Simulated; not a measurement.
Isomers of CH8O2Si2, relaxed with PBE0-D4/def2-TZVP; electronic energies, one conformer each and not always the lowest. Functionals use def2-TZVPP; CBS adds triple-zeta CCSD(T) − MP2 to the MP2 limit of def2-TZVPP and def2-QZVPP.

(1) Order them by energy at frozen-core CCSD(T)/CBS, lowest first. (Estimate.)
A. `C[SiH](O)O[SiH3]`
B. `C[SiH](O)[SiH2]O`
C. `CO[SiH](O)[SiH3]`
D. `CO[SiH2][SiH2]O`
E. `C[Si](O)(O)[SiH3]`
F. `C[SiH2][SiH](O)O`

(2) How do B3LYP-D4, r2SCAN-D4, PBE-D4, B2PLYP place them (kcal/mol, against `C[SiH](O)O[SiH3]`)? (Best estimate.)

## Answers

(1) A (0.0 kcal/mol), E (27.0 kcal/mol), F (30.4 kcal/mol), B (35.4 kcal/mol), C (52.7 kcal/mol), D (59.8 kcal/mol).

(2) Computed: 
```csv
isomer,B3LYP-D4,r2SCAN-D4,PBE-D4,B2PLYP
`CO[SiH2][SiH2]O`,57.4,58.4,52.2,59.5
`C[SiH](O)[SiH2]O`,34.8,33.9,28.4,36.2
`C[Si](O)(O)[SiH3]`,26.5,25.1,20.0,28.1
`C[SiH2][SiH](O)O`,30.0,29.0,23.5,31.3
`CO[SiH](O)[SiH3]`,50.4,50.9,45.0,52.3
```

B3LYP here is the variant with VWN-RPA as its local correlation; programs differ in this.

Wall times of runs on species here (13 atoms): PBE-D4/def2-TZVPP single point (6 runs), 1.4 to 3.6 s each; CCSD(T)/def2-TZVPP single point (6 runs), 83 s to 5.9 min each. They ran on 4 threads of various AMD EPYC, Arm Neoverse and Intel Xeon processors (where recorded). Some hosts were shared, and the program was a development build.
